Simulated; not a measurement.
`FB(F)N([SiH3])[SiH3]` + `C[SeH]` → `C[Se]B(F)F` + `[SiH3]N[SiH3]` at 500 K and 1 bar (ligand exchange at a B–N bond).

Gas-phase electronic energies from the program, PBE0-D4/def2-TZVP geometries. CBS: MP2 limit from def2 TZ/QZ plus the TZ coupled-cluster correction, frozen cores. This one scheme is used for every species. For Se outer-core shells are correlated without core-valence functions, which leaves a few kJ/mol of doubt a bond. Scalar relativity is left out up to krypton. One conformer a species, not always the lowest.

| species | CCSD(T)/CBS energy (Eh) | H − E (kJ/mol) | S (J/(mol·K)) |
| --- | --- | --- | --- |
| `FB(F)N([SiH3])[SiH3]` | -861.05476 | 234.1 | 468.3 |
| `C[SeH]` | -2441.15625 | 142.1 | 299.3 |
| `C[Se]B(F)F` | -2665.08866 | 165.8 | 399.1 |
| `[SiH3]N[SiH3]` | -637.10515 | 216.0 | 394.7 |

H − E and S are ideal-gas, rigid-rotor, harmonic terms from PBE0-D4/def2-TZVP, for one conformer and one mirror image of each species. 1 Eh = 2625.50 kJ/mol, R = 8.31446 J/(mol·K).

Task: By hand: ΔE, ΔH, ΔS and ΔG.

Result: ΔE = (-2665.08866) + (-637.10515) − (-861.05476) − (-2441.15625) = 0.01720 Eh = 45.2 kJ/mol. Δ(H − E) = 165.8 + 216.0 − 234.1 − 142.1 = 5.6, so ΔH = 50.8 kJ/mol. ΔS = 399.1 + 394.7 − 468.3 − 299.3 = 26.2 J/(mol·K). ΔG = 50.8 − 500 × (26.2)/1000 = 37.7 kJ/mol.

Task: By hand: the equilibrium constant, and the temperature at which ΔG would vanish if ΔH and ΔS stayed fixed.

Result: log₁₀ K = −ΔG/(RT ln 10) = -3.9. ΔG = 0 at ΔH/ΔS = 1939 K.

ΔH outweighs TΔS. A doubt of 5 kJ/mol in ΔE shifts log₁₀ K by 0.5 here. Other conformers and mirror images would add mixing entropy, several J/(mol·K) or more a flexible species. Modes under 60 cm⁻¹, often nearly free rotors, make the harmonic entropy too high. These are equilibria of isolated gas molecules and say nothing of rates. Largest T1 diagnostic: 0.012 (customary marks: 0.02 for closed shells, 0.045 for open ones).

Wall times of runs on species here (6 to 12 atoms): PBE0-D4/def2-TZVP relaxation (4 runs), 9.5 to 63 s each; PBE0-D4/def2-TZVP vibrational analysis (4 runs), 43 s to 3.5 min each. They ran on 2 to 4 threads of Arm Neoverse V1 or Arm Neoverse V2 (where recorded). Some hosts were shared, and the program was a development build.
